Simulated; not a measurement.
Reactions of CH6ClGaSi, SMILES `[SiH3][CH2][GaH][Cl]`.

Computed with an electronic-structure code on PBE0-D4/def2-TZVP structures; ΔE is electronic, products minus reactants. CBS: MP2 limit from def2 TZ/QZ plus the TZ coupled-cluster correction, frozen cores. This one scheme is used for every species. Functionals use def2-TZVPP. For Ga, Ge outer-core shells are correlated without core-valence functions, which leaves a few kJ/mol of doubt a bond. Scalar relativity is left out up to krypton. One conformer a species, not always the lowest.

```csv
reaction,CCSD(T)/CBS(def2) (kJ/mol)
`[SiH3][CH2][GaH][Cl]` + `N=C=O` → `O=C=[N][GaH][Cl]` + `C[SiH3]`,-76
`[SiH3][CH2][GaH][Cl]` + `[OH][GeH]([OH])[OH]` → `[OH][Ge]([OH])([OH])[SiH3]` + `[CH3][GaH][Cl]`,-8
`[SiH3][CH2][GaH][Cl]` + `C#CNCN` → `NC[NH][GaH][Cl]` + `C#CC[SiH3]`,-74
`[SiH3][CH2][GaH][Cl]` + H₂O → `[OH][GaH][Cl]` + `C[SiH3]`,-55
`[SiH3][CH2][GaH][Cl]` + `C[CH2][AlH][OH]` → `C[CH2][AlH][O][SiH3]` + `[CH3][GaH][Cl]`,?
```

(1) Fill in the missing values. (Best estimate.)

Largest T1 diagnostic: 0.018, for `N=C=O`.

Answers

(1) The calculation gave: `[SiH3][CH2][GaH][Cl]` + `C[CH2][AlH][OH]` → `C[CH2][AlH][O][SiH3]` + `[CH3][GaH][Cl]`: -101.3 kJ/mol.

Wall times of runs on species here (3 to 14 atoms): PBE0-D4/def2-TZVPP single point (14 runs), 0.2 to 5.5 s each; PBE0-D4/def2-TZVP vibrational analysis (11 runs), 0.8 s to 3.3 min each. They ran on 2 to 4 threads of various AMD EPYC, Arm Neoverse and Intel Xeon processors (where recorded). Some hosts were shared with other jobs. The program was a development build.
